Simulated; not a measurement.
```xyz
11

B     0.362    0.673   -0.687
Si   -0.838    0.312    1.114
Cl   -2.818   -0.113    0.882
B     0.562   -0.885    0.441
C     0.483   -1.057   -1.021
O    -0.262   -0.109   -1.690
H     1.170    1.530   -0.850
H    -0.645    1.465    0.020
H    -0.619    1.111    2.335
H     1.437   -1.318    1.123
H     1.169   -1.609   -1.665
```

Charge 0, multiplicity 1. The bonds changed during the relaxation, so this is another structure than the one it started from.

Task: List the PBE0/def2-TZVPP orbital energies in eV. (Estimate.)

Result: Computed: Occupied: -2767.89, -1804.28, -523.72, -280.35, -259.74, -198.02, -197.89, -197.88, -186.32, -183.80, -146.53, -101.24, -101.19, -101.11, -30.33, -23.66, -19.16, -17.73, -14.89, -14.14, -13.15, -12.73, -12.04, -11.30, -10.42, -10.27, -9.65, -9.27, -8.38, -7.35. Lowest empty: -1.79, -0.33, 0.38, 0.82, 1.16, 1.34, 1.76, 2.23.
